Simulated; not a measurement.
## Molecular dynamics of FHInS, charge -1

Input:

```yaml
crystal:
  periodic: [false, false, false]
  atoms:
    - { symbol: F, position_ang: [-1.954197, -0.221563, 1.206108] }
    - { symbol: In, position_ang: [-0.467727, 0.311993, -0.046186] }
    - { symbol: S, position_ang: [1.59994, -0.894017, -0.000803] }
    - { symbol: H, position_ang: [0.821983, 0.803576, -1.159128] }
total_charge: -1
basis:
  gaussian: { orbitals: def2-SVP }
hamiltonian:
  xc: pbe0
  dispersion: d4
md:
  timestep: 0.5
  n_steps: 200
  ensemble: nve
  temperature: 300.0
  initial_velocities: maxwell_boltzmann
  seed: 12365
```

Launched with:

```bash
$ dft run input.yaml --threads 1 --pin off --max-ram 2048MiB --backend cpu --events-out ev --progress --plain --runs-dir out
```

It starts at the highest image of a converged band. Of that band: Neighbouring images differ by up to 1.3 eV, so the band resolves the path poorly. A vibrational analysis at the climbing image gives one clearly imaginary mode, 1069i cm⁻¹: a first-order saddle point.

Output, in part (step lines, the closing report, with atoms numbered from 0):

```
md step     0: t =     0.00 fs  T =   300.0 K  F+E_penalty+E_count = -18731.23802388 eV  E_kin = 0.077556 eV  conserved = -18731.16046788 eV  (28 SCF iters)
md step     1: t =     0.50 fs  T =   300.0 K  F+E_penalty+E_count = -18731.23802620 eV  E_kin = 0.077560 eV  conserved = -18731.16046667 eV  (27 SCF iters)
md step     2: t =     1.00 fs  T =   299.3 K  F+E_penalty+E_count = -18731.23783140 eV  E_kin = 0.077368 eV  conserved = -18731.16046380 eV  (27 SCF iters)
md step     3: t =     1.50 fs  T =   297.9 K  F+E_penalty+E_count = -18731.23747938 eV  E_kin = 0.077020 eV  conserved = -18731.16045939 eV  (27 SCF iters)
md step     4: t =     2.00 fs  T =   296.2 K  F+E_penalty+E_count = -18731.23703460 eV  E_kin = 0.076581 eV  conserved = -18731.16045364 eV  (27 SCF iters)
md step     5: t =     2.50 fs  T =   294.5 K  F+E_penalty+E_count = -18731.23658278 eV  E_kin = 0.076136 eV  conserved = -18731.16044698 eV  (28 SCF iters)
md step     6: t =     3.00 fs  T =   293.2 K  F+E_penalty+E_count = -18731.23622549 eV  E_kin = 0.075786 eV  conserved = -18731.16043964 eV  (27 SCF iters)
md step     7: t =     3.50 fs  T =   292.6 K  F+E_penalty+E_count = -18731.23607412 eV  E_kin = 0.075642 eV  conserved = -18731.16043211 eV  (27 SCF iters)
[... lines left out ...]
Total energy: -18732.40289275 eV, -688.4031090297 hartree
Atom 0 at    -1.948114    -0.356327     0.970808 Å, force    -1.201244    -0.631488     1.630753 eV/Å
Atom 1 at    -0.448425     0.350776    -0.036177 Å, force     2.017757    -1.488102    -1.160475 eV/Å
Atom 2 at     1.608872    -0.951170     0.102152 Å, force    -1.324853     1.370949    -0.038980 eV/Å
Atom 3 at    -1.775430     0.743704    -1.138941 Å, force     0.508340     0.748641    -0.431298 eV/Å
Dipole moment:    -0.304169     0.743929    -0.137994 e Å
```

The steps, from the saved trajectory:

```csv
time (fs),T (K),potential energy less start (eV),conserved less start (meV/atom)
0.0,300,0.000,0.00
3.0,293,0.002,0.01
6.0,316,-0.004,0.02
9.0,442,-0.037,0.02
12.0,766,-0.120,0.05
15.0,1528,-0.317,0.07
18.0,2928,-0.679,0.01
21.0,4640,-1.122,-0.11
24.0,5908,-1.451,-0.19
27.0,6268,-1.544,-0.19
30.0,5814,-1.426,-0.15
33.0,4911,-1.193,-0.10
36.0,3947,-0.943,-0.06
39.0,3203,-0.750,-0.03
42.0,2908,-0.675,-0.07
45.0,2691,-0.619,-0.18
48.0,2567,-0.585,0.29
51.0,4602,-1.114,-0.43
54.0,5096,-1.241,-0.28
57.0,4116,-0.987,-0.07
60.0,3203,-0.751,0.00
63.0,2968,-0.690,0.01
66.0,3474,-0.821,-0.01
69.0,4432,-1.069,-0.14
72.0,4854,-1.179,-0.40
75.0,3543,-0.838,0.22
78.0,3908,-0.934,-0.21
81.0,4206,-1.011,-0.21
84.0,3494,-0.826,-0.03
87.0,3034,-0.707,0.01
90.0,3203,-0.750,0.00
93.0,3999,-0.956,-0.05
96.0,4972,-1.209,-0.19
99.0,5111,-1.245,-0.28
```

All steps were run. The conserved energy stayed within 0.47 meV per atom of its start (net change -0.23 meV per atom), so the integration is sound. The system heated up, since it started high on the potential surface and ran downhill. A run of 0.1 ps of so small a system gives no equilibrium averages. The orbitals stay closed-shell, which can raise the energy where a bond breaks towards radicals; this wasn't checked here. Limits of this set-up: an anion without diffuse functions, the dipole of an ion depends on the origin.

The step under study would form S3–H4 and break In2–H4. These pairs go: S3–H4 2.20 → 3.98 Å, In2–H4 1.77 → 1.77 Å. In the last frame they stand as before the step (other bonds may differ from the relaxed reactants and products). These pairs come and go: their bonding changes 6 times, last at 94 of 100 fs, so the outcome isn't settled. It ends as one piece, FHInS (total charge -1). Pairs count as bonded within 1.25 times the sum of covalent radii (0.12 Å more for H–H).

Last frame:

```xyz
4
Properties=species:S:1:pos:R:3
F -1.948 -0.356 0.971
In -0.448 0.351 -0.036
S 1.609 -0.951 0.102
H -1.775 0.744 -1.139
```

The run took 7.6 min on 1 thread of Arm Neoverse V1, on a shared host, peak memory 0.12 GiB.
